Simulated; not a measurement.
System: NS, charge 0, doublet. NS (SMILES [N]=S, doublet).
B3LYP-D3(BJ)/def2-TZVP minimum from the program:
```
N
S 1 1.4918
```
Charge 0, spin multiplicity 2.

Total energies in cc-pV(Q+d)Z, 11 correlated electrons, 6 frozen orbitals. UHF or UKS for unpaired electrons; spin-orbit terms are left out. Correlated methods leave the cores frozen. No relativity. The UHF reference of NS ([N]=S, doublet) is spin-contaminated (<S^2> = 0.98). It is a local minimum and not the lowest UHF solution: a more contaminated one (<S^2> = 1.18) lies at -451.96675 Eh. All rows use the higher, less contaminated one.

```
method    program  energy (Eh)  minus CCSDT(Q) (mEh)
--------  -------  -----------  --------------------
HF        unnamed   -451.95739                411.62
MP2       unnamed   -452.31438                 54.63
CCSD      unnamed   -452.34173                 27.28
CCSD(T)   unnamed   -452.36567                  3.35
CCSDT(Q)  unnamed   -452.36902                  0.00
```

Rough core times of the program's runs on a shared machine: CCSD(T) 40 s, CCSDT(Q) 20 min.
